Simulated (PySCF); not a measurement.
C3H7NSi2, SMILES [SiH3]C1=C[SiH2]N=C1. Heavy atoms are numbered as in [SiH3:1][C:2]1=[CH:3][SiH2:4][N:5]=[CH:6]1. Hydrogens are named by the atom that carries them.

The structure is a stationary point at PBE0-D3(BJ)/def2-SVP. The geometry has at least one imaginary mode, so it is a saddle point at that level. The structure was generated by enumeration, and PubChem lists no compound with its InChIKey, so it may never have been made.

The numbers are results of PBE/def2-TZVP in PySCF, not measurements.

Atomic charges (e), one atom of each kind:

| atom | meta-Löwdin | IAO | Löwdin | Mulliken |
|---|---|---|---|---|
| Si1 (SiH3) | 0.41 | 0.54 | 0.28 | 0.11 |
| C2 | -0.23 | -0.29 | -0.29 | -0.01 |
| C3 (CH) | -0.32 | -0.40 | -0.21 | -0.22 |
| Si4 (SiH2) | 0.67 | 0.84 | 0.28 | 0.31 |
| N5 | -0.45 | -0.52 | 0.01 | -0.22 |
| C6 (CH) | 0.04 | 0.03 | -0.23 | -0.11 |
| H on Si1 | -0.07 | -0.10 | -0.02 | -0.02 |
| H on C3 | 0.13 | 0.16 | 0.14 | 0.13 |
| H on Si4 | -0.07 | -0.10 | -0.02 | -0.02 |
| H on C6 | 0.11 | 0.14 | 0.13 | 0.11 |

Task: Give the Mayer and Wiberg (Löwdin basis) orders of the bonds. (An estimate is asked for; the answer gives what the named calculation found.)

Result: 
| bond | Mayer | Wiberg |
|---|---|---|
| Si1–C2 | 0.98 | 1.09 |
| C2–C3 | 1.76 | 1.91 |
| C3–Si4 | 0.95 | 1.07 |
| Si4–N5 | 1.08 | 1.23 |
| C2–C6 | 0.98 | 1.19 |
| N5–C6 | 1.95 | 2.27 |
